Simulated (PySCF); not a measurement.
**Electronic absorption of cis-Zr(SMe2)2F4**

cis-Zr(SMe2)2F4, C4H12F4S2Zr (singlet state).
Bonds: Zr1–S2, Zr1–F11, Zr1–S12, Zr1–F21, Zr1–F22, Zr1–F23, S2–C3, S2–C4, S12–C13, S12–C14. Hydrogens: H5, H6, H7 on C3; H8, H9, H10 on C4; H15, H16, H17 on C13; H18, H19, H20 on C14.

Theory: TDDFT CAM-B3LYP/def2-SVPD, vertical, gas phase, core orbitals frozen in the response, def2 core potentials past Kr in PySCF. Isolated species at its PBE0-D3(BJ)/def2-SVP geometry, gas phase. Spin–orbit coupling is left out.

Predict the UV-vis stick spectrum at this level.

| state | E (eV) | λ (nm) | ν̃ (cm⁻¹) | f | \|μ\| (D) | main configurations (H = HOMO, L = LUMO) |
| --- | --- | --- | --- | --- | --- | --- |
| S1 | 6.00 | 206.6 | 48410 | 0.012 | 0.74 | H→L (96%) |
| S2 | 6.07 | 204.2 | 48970 | 0.0023 | 0.31 | H-1→L (97%) |
| S3 | 6.39 | 194.1 | 51530 | 0.0000 | 0.02 | H→L+2 (46%), H-1→L+3 (20%), H-1→L+7 (16%) |
| S4 | 6.42 | 193.2 | 51760 | 0.0008 | 0.18 | H-1→L+2 (46%), H→L+3 (20%), H→L+7 (17%) |
| S5 | 6.76 | 183.3 | 54550 | 0.011 | 0.65 | H→L+3 (77%), H-1→L+2 (9%), H→L+7 (8%) |
| S6 | 6.77 | 183.2 | 54570 | 0.0003 | 0.10 | H-1→L+3 (76%), H→L+2 (10%), H-1→L+7 (8%) |
| S7 | 7.00 | 177.2 | 56440 | 0.011 | 0.63 | H→L+1 (58%), H-1→L+4 (31%) |
| S8 | 7.03 | 176.3 | 56710 | 0.045 | 1.30 | H-1→L+1 (58%), H→L+4 (32%) |
| S9 | 7.29 | 170.2 | 58770 | 0.0000 | 0.01 | H→L+6 (83%) |
| S10 | 7.35 | 168.7 | 59270 | 0.0061 | 0.47 | H-1→L+6 (83%) |

Triplets, Tamm–Dancoff:

| state | E (eV) | λ (nm) | main configurations (H = HOMO, L = LUMO) |
| --- | --- | --- | --- |
| T1 | 5.77 | 214.8 | H→L (91%) |
| T2 | 5.81 | 213.5 | H-1→L (90%) |
| T3 | 5.93 | 209.0 | H→L+2 (37%), H-1→L+7 (21%), H-1→L+3 (9%) |
| T4 | 5.93 | 209.0 | H-1→L+2 (36%), H→L+7 (21%), H→L+3 (10%) |

The lowest singlet lies at 6.00 eV (207 nm, ultraviolet) and is weak; its leading configuration is HOMO→LUMO (96%). The strongest level in the table is S8 at 7.03 eV (176 nm, f = 0.045). S5/S6 lie within about 0.01 eV of each other. For S1 the Löwdin share of zirconium is 6% in HOMO and 65% in LUMO (ligand-to-metal charge transfer by this measure); for S8 the Löwdin share of zirconium is at most 6% in HOMO-1 and 30% in LUMO+1. The listed states span 1.35 eV, and the widest gap between neighbours is 0.35 eV (S4 to S5). Orbital energies (eV): HOMO-3 -11.11, HOMO-2 -10.83, HOMO-1 -8.96, HOMO -8.94, LUMO 0.30, LUMO+1 0.78, LUMO+2 0.91. Of the 10 states listed, 4 reach f = 0.01 and 3 stay under 0.0005. The window holds the lowest 10 singlets.

Cost: the TDDFT CAM-B3LYP/def2-SVPD run behind this (23 atoms in its input) took 2 min of wall time on 2 threads of Intel Xeon 6975P-C, with a peak memory of 3.1 GiB. The host was shared with other jobs, which can slow a run.
